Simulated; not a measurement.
Results of a calculation; reference values are marked as such.
Correlation energies from several functionals, in hartree. Species: Al3+ [Ne]; Pd5+ [Kr] 4d5; No+ [Rn] 5f14 7s1. Level of theory: non-relativistic Kohn-Sham, PBE, spin-polarised, spherical densities, point nucleus (a radial shooting solver on a logarithmic mesh with Libxc functionals). Every spin shell is full or empty, so the densities are truly spherical. Functionals are evaluated on that one density, not self-consistently.

functional,Al3+,Pd5+,No+
PW92,-0.84882,-4.0131,-10.936
Wigner,-0.53211,-2.1204,-5.4703
PBE,-0.38267,-2.1798,-6.5924
PBEsol,-0.45091,-2.4746,-7.3349
LYP,-0.42118,-2.0856,-5.6243
P86,-0.43152,-2.4721,-7.3738
PW91,-0.42355,-2.3680,-7.0492
AM05,-0.76592,-3.7347,-10.361
OP (B88),-0.42416,-2.0258,-5.5457
TPSS,-0.38603,-2.1822,-6.5871
revTPSS,-0.39520,-2.2064,-6.6330
SCAN,-0.37217,-2.1601,-6.6614
r2SCAN,-0.37547,-2.1762,-6.6668
B95,-0.45319,-2.6758,-8.2478
Tao-Mo,-0.34649,-2.1000,-6.4748

Timing: 3 timed runs behind this needed 0.13 to 0.43 s of wall time each, on one thread (processor not recorded).
